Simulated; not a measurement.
Values are calculated unless marked as measured or tabulated.
Ionisation of the nobelium ion No+, [Rn] 5f14 7s1, to No2+, [Rn] 5f14, under several functionals. Scalar-relativistic Kohn-Sham, spin-polarised, spherical densities, finite nucleus; open shells are filled with parallel spins first (spin-orbit coupling, left out, can overturn this in heavy ions); a radial shooting solver on a logarithmic mesh with Libxc functionals.

functional,E(No+) (hartree),Exc (hartree),IE (eV),-e(HOMO) (eV),<r> HOMO (bohr),IE error (eV)
exchange-only PBE,-36534.8662,-564.7958,12.723,9.694,3.472,-0.207
AM05,-36525.0310,-555.2848,12.999,10.127,3.383,+0.069
exchange-only B88,-36537.1797,-567.0917,12.611,9.706,3.454,-0.319
BP86,-36544.6711,-574.6483,13.143,10.299,3.375,+0.213
RPBE,-36542.3639,-572.4022,12.964,9.970,3.422,+0.034
PW91,-36544.0507,-574.0382,13.143,10.174,3.394,+0.213
OLYP,-36552.6708,-583.0977,12.784,9.725,3.425,-0.146
exchange-only LDA,-36512.9563,-543.0724,12.559,9.679,3.436,-0.371
TASK exchange with Perdew-Wang LDA correlation,-36543.6997,-567.2068,11.875,10.240,3.444,-1.055

NIST Atomic Spectra Database: 12.93 eV (theoretical). Closest: RPBE. The Delta-SCF values span 1.27 eV, the total energies 39.71 hartree. The highest occupied level is 7s.

Run times: 18 timed runs behind this took 0.32 to 0.41 s of wall time each (median 0.35 s), on one thread (processor not recorded).
